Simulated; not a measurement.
Reactions of CH7AlSeSi, SMILES `[AlH2][CH2][SiH2][SeH]`.

Gas-phase electronic energies from the program, PBE0-D4/def2-TZVP geometries. CBS: MP2 limit from def2 TZ/QZ plus the TZ coupled-cluster correction, frozen cores. This one scheme is used for every species, atoms too. Functionals use def2-TZVPP. Open shells (•) are unrestricted, without spin–orbit coupling. Spin–orbit coupling would lower the free atoms: a little for Al, C, Si; clearly for Se. Elements past krypton have def2 core potentials. For Se, Te outer-core shells are correlated without core-valence functions, so the limit isn't a true one: a few kJ/mol of doubt a bond, and 10 to 20 or more in all where bonds break to atoms. Scalar relativity is left out up to krypton. One conformer a species, not always the lowest. Close contacts that the SMILES don't draw, and that count in the energies: Se···Al 2.70 Å in `[AlH2][CH2][SiH2][SeH]`; Al···S 2.51 Å in `N=CS[CH2][AlH2]`.

```csv
reaction,CCSD/CBS(def2) (kJ/mol),PBE-D4 (kJ/mol),CCSD(T)/CBS(def2) (kJ/mol)
`[AlH2][CH2][SiH2][SeH]` + H₂Te → `[SeH][SiH2][TeH]` + `[CH3][AlH2]`,-14,-6,-11
`[AlH2][CH2][SiH2][SeH]` + `SBCl` → `SB[SiH2][SeH]` + `[AlH2][CH2]Cl`,215,216,218
`[AlH2][CH2][SiH2][SeH]` + `N=CS` → `N=CS[CH2][AlH2]` + `[SiH3][SeH]`,85,81,84
`[AlH2][CH2][SiH2][SeH]` → Al• + C• + 7 H• + Se• + Si•,3346,3367,3387
`[AlH2][CH2][SiH2][SeH]` + `OB([SiH3])O[SiH3]` → `[AlH2][B]([SiH3])O[SiH3]` + `OC[SiH2][SeH]`,344,330,345
`[AlH2][CH2][SiH2][SeH]` + `CB[SiH2][SiH2]Cl` → `CB[SiH2][SiH2][AlH2]` + `ClC[SiH2][SeH]`,202,188,201
```

Largest T1 diagnostic: 0.018, for Al•.

Wall times of runs on species here (3 to 15 atoms): PBE-D4/def2-TZVPP single point (16 runs), 0.3 to 4.2 s each; PBE0-D4/def2-TZVPP single point (16 runs), 0.25 to 6 s each; PBE0-D4/def2-TZVP vibrational analysis (11 runs), 1.5 s to 5.3 min each; CCSD(T)/def2-TZVPP single point (16 runs), 0.75 s to 20 min each. They ran on 2 to 4 threads of various AMD EPYC, Arm Neoverse and Intel Xeon processors (where recorded). Some hosts were shared with other jobs. The program was a development build.
